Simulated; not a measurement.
The hassium ion Hs35+ is in [Xe] 4f14 5d(3/2: 4, 5/2: 1). Method: Dirac Kohn-Sham, PBE, spin-unpolarised, spherical densities, finite nucleus; Fermi nuclear charge, rms radius of each element as measured or else 0.836 A^(1/3) + 0.57 fm; computed with a radial shooting solver on a logarithmic mesh with Libxc functionals. Sub-shells are occupied by j as written (lower j first in brackets). One electron is removed from 5d3/2, 5d5/2, 5p3/2, 5p1/2 in turn, with full relaxation. Which removal costs least, and what does each cost?

Answer. 5d5/2 1181.7 eV; 5d3/2 1214.6 eV; 5p3/2 1367.0 eV; 5p1/2 1563.0 eV. The 5d5/2 electron leaves first.

Time and hardware: 5 timed runs behind this needed 0.15 to 0.16 s of wall time each (median 0.15 s), on one thread (processor not recorded).
